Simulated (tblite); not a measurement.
C7H11 (doublet state).
InChI=1S/C7H11/c1-6-4-3-5-7(6)2/h3-4,7H,5H2,1-2H3/t7-/m0/s1

All values are computed: GFN2-xTB (tblite) harmonic vibrations without scaling, gas phase. Against measured fundamentals such values can be off by several per cent, at times by over 20. Open shells enter through the occupations alone, without spin polarisation, and single modes of such species can be off by tens of per cent.

Harmonic wavenumbers (cm⁻¹): 77.7, 102.7, 198.2, 246.1, 272.4, 357.0, 382.3, 515.5, 593.8, 635.1, 731.4, 810.4, 870.2, 903.0, 922.7, 994.2, 1000.1, 1024.8, 1041.6, 1058.3, 1090.1, 1125.3, 1164.0, 1221.9, 1239.2, 1268.1, 1289.7, 1303.4, 1398.1, 1401.6, 1430.5, 1464.3, 1470.3, 1473.5, 1500.9, 1505.3, 1508.3, 2879.6, 2912.9, 2941.6, 2946.9, 2989.3, 3025.8, 3032.0, 3032.2, 3036.6, 3106.6, 3139.1.

A = 3470, B = 2946, C = 1763 MHz; mass 95.086 u (most abundant isotopes); point group C1, symmetry number 1; spin multiplicity 2.

Question: What is the zero-point energy?

Answer: Half the sum of the wavenumbers: 34317 cm⁻¹ = 98.12 kcal/mol.

Question: What is S at 298.15 K and 1 bar for an ideal gas of classical rigid rotors and harmonic oscillators?

Answer: Translation 39.59, rotation 27.28, vibration 18.25, spin (R ln 2) 1.38: S = 86.5 cal/(mol K).

Question: And Cp and H(298.15 K) − H(0)?

Answer: Cp = 30.55 cal/(mol K), of which vibrations give 22.60 (their classical limit is 48 R = 95.4); H(298.15 K) − H(0) = 5.45 kcal/mol without the zero-point energy, 3.08 from vibrations.

Question: Blend soft modes into free rotors: weight 1/[1 + (100 cm⁻¹/ν̃)⁴] for the oscillator and the rest for a rotor with moment μB/(μ + B), μ = h/(8π²ν), B = 10⁻⁴⁴ kg m². What vibrational entropy results?

Answer: 17.38 cal/(mol K) in place of 18.25, which changes −T·S at 298.15 K by +0.26 kcal/mol.

Question: How do the functions run with temperature in this model?

Answer: 
```csv
T (K),S (cal/(mol K)),Cp (cal/(mol K)),H − H(0) (kcal/mol),G − H(0) (kcal/mol),ln q(vib)
150,70.5,18.2,1.89,-8.68,1.52
250,81.5,26.1,4.09,-16.29,3.16
400,96.8,40.2,9.06,-29.68,5.82
600,116.3,55.9,18.75,-51.01,9.64
900,142.1,71.3,38.01,-89.88,15.49
```

q(vib) and H(0) count from the zero-point level.

Hindered rotation and anharmonicity are outside this model. The structure is chiral; the term R ln 2 for an equal mix with its mirror image is left out.

The GFN2-xTB harmonic vibrations run behind this (18 atoms in its input) needed 0.44 s of wall time on one thread of Arm Neoverse V2, with a peak memory of 0.18 GiB. The host was shared, so the time is rough.
